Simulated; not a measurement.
Polarisability of the mendelevium ion Md+, [Rn] 5f13 7s1, at imaginary frequency. All-electron calculation, scalar-relativistic Kohn-Sham, exchange-only LDA, spin-polarised, spherical densities, finite nucleus; open shells are filled with parallel spins first (spin-orbit coupling, left out, can overturn this in heavy ions); Fermi nuclear charge, rms radius 5.89 fm (estimated from 0.836 A^(1/3) + 0.57 fm). Program: a radial shooting solver on a logarithmic mesh with Libxc functionals. Response by self-consistent Sternheimer equations with the Hartree and adiabatic exchange-only LDA kernel, the relativistic mass of each level held fixed and spin-orbit coupling left out.

w (hartree),alpha1(iw) (bohr^3)
0.00266,47.32
0.0143,47.06
0.0360,45.64
0.0697,41.68
0.118,34.56
0.186,25.90
0.280,18.24
0.413,12.71
0.605,9.003
0.892,6.393
1.35,4.349
2.12,2.680
3.59,1.399
6.94,0.5455
17.5,0.1221

Static values: alpha1 = 47.33 bohr^3 (7.014 angstrom^3; uncoupled 76.38). C6 = 401.6, triple-dipole C9 = 12460 atomic units. One-pole (London) frequency 4 C6 / (3 alpha1^2) = 0.239 hartree, against 0.352 for minus the highest occupied eigenvalue.

Run time: the run behind this needed 3.8 s of wall time on one thread (processor not recorded).
